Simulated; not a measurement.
Reaction (substitution at a C–C bond): `C=C(C)CC(C)(C)C` + `O[Si]O` → `CC(C)(C)O[Si]O` + isobutene

Computed with an electronic-structure code on PBE0-D4/def2-TZVP structures; ΔE is electronic, products minus reactants. CCSD(T)/CBS is the MP2 limit (def2-TZVPP, def2-QZVPP) plus CCSD(T) − MP2 in def2-TZVPP, frozen cores. This one scheme is used for every species. Functionals use def2-TZVPP. B3LYP here is the variant with VWN-RPA as its local correlation; programs differ in this. HSE06 is defined as in plane-wave codes. One conformer a species, not always the lowest.

`C=C(C)CC(C)(C)C`:

Z-matrix (Å, degrees):
```
C
C 1 1.497
H 1 1.091 2 111.6
H 1 1.096 2 110.1 3 120.2
H 1 1.093 2 111.8 3 -121.8
C 2 1.505 1 116.9 3 177.7
C 2 1.330 1 121.3 3 -4.4
C 6 1.546 2 116.9 1 -94.3
H 6 1.096 2 108.8 1 28.0
H 6 1.095 2 109.1 1 143.8
H 7 1.085 2 121.5 1 -177.1
H 7 1.085 2 121.5 1 2.3
C 8 1.526 6 107.4 2 174.5
C 8 1.525 6 110.4 2 -66.7
C 8 1.525 6 111.6 2 54.9
H 13 1.093 8 110.8 6 178.2
H 13 1.094 8 111.1 6 -61.8
H 13 1.094 8 111.1 6 58.3
H 14 1.094 8 110.4 6 -178.3
H 14 1.092 8 111.3 6 61.7
H 14 1.094 8 111.1 6 -58.7
H 15 1.094 8 110.2 6 175.8
H 15 1.094 8 111.5 6 56.3
H 15 1.092 8 111.4 6 -64.9
```

`O[Si]O`:

Cartesian coordinates in Å:
```
O -1.377 0.524 -0.142
Si 0.038 0.301 -0.944
O 0.927 -0.410 0.267
H -1.418 0.233 0.775
H 1.830 -0.648 0.044
```

`CC(C)(C)O[Si]O`:

Cartesian coordinates in Å:
```
C 0.726 1.226 -0.768
C 0.233 -0.074 -0.150
C -0.136 -1.073 -1.235
C 1.289 -0.655 0.778
O -0.941 0.131 0.639
Si -1.821 1.488 0.980
O -2.976 0.810 1.939
H 1.623 1.037 -1.363
H -0.031 1.664 -1.423
H 0.977 1.960 0.002
H -0.519 -1.992 -0.788
H 0.736 -1.319 -1.846
H -0.908 -0.659 -1.887
H 0.919 -1.571 1.243
H 2.202 -0.890 0.226
H 1.536 0.057 1.567
H -2.907 -0.140 2.087
```

`C=C(C)C`:

Z-matrix (Å, degrees):
```
C
C 1 1.496
H 1 1.095 2 110.8
H 1 1.091 2 111.9 3 -121.0
H 1 1.095 2 110.8 3 117.9
C 2 1.496 1 115.7 3 -58.8
C 2 1.329 1 122.2 3 121.2
H 6 1.095 2 110.8 1 59.4
H 6 1.095 2 110.8 1 -58.6
H 6 1.091 2 111.8 1 -179.6
H 7 1.085 2 121.4 1 180.0
H 7 1.085 2 121.4 1 -0.0
```

Task: Is it downhill or uphill in electronic energy at CCSD(T)/CBS, and by how much? (An estimate is asked.)

Result: The calculation gave: Uphill: ΔE = +0.28 eV.

Task: What do these levels give: revPBE-D4, HSE06-D4, BHLYP-D4, ωB97X-V, B2PLYP, B3LYP? (Best estimate.)

Result: Computed: revPBE-D4 0.22, HSE06-D4 0.20, BHLYP-D4 0.14, ωB97X-V 0.19, B2PLYP 0.15, B3LYP 0.05 eV.

Largest T1 diagnostic among the species: 0.015.

In def2-TZVPP, CCSD(T) changes the Hartree–Fock value by +0.27 eV (the triples alone add +0.02 eV) and MP2 changes it by +0.36 eV. From BLYP to BHLYP (50 % exact exchange), in def2-TZVPP and without D4, ΔE moves by +0.08 eV. Leaving LDA and LC-ωPBE aside and taking each functional with its dispersion term where it has one, the values, not all of them listed here, spread over 0.13 eV, from BLYP-D4 to PBE-QIDH. LDA lies +0.10 eV from PBE without D4.

Wall times of runs on species here (5 to 24 atoms): HSE06-D4/def2-TZVPP single point, 0.75 s on 2 threads; PBE0-D4/def2-TZVPP single point (4 runs), 0.6 to 13 s each on 2 to 4 threads, plus one NVIDIA H100 GPU for 2 of the runs; BHLYP-D4/def2-TZVPP single point (4 runs), 0.7 to 14 s each on 2 to 4 threads, plus one NVIDIA H100 GPU for 2 of the runs; LC-wPBE/def2-TZVPP single point (3 runs), 1.8 to 12 s each on 2 to 4 threads, plus one NVIDIA H100 GPU for 2 of the runs; CCSD(T)/def2-TZVPP single point (4 runs), 3.7 to 69 s each on 2 to 4 threads, plus one NVIDIA H100 GPU for 2 of the runs; CCSD(T)/def2-QZVPP single point (2 runs), 16 s to 2.1 min each on 2 threads, plus one NVIDIA H100 GPU for one of the runs. They ran on AMD EPYC 7R13 or Arm Neoverse V1 (where recorded). Some hosts and some GPUs were shared with other jobs. The program was a development build.
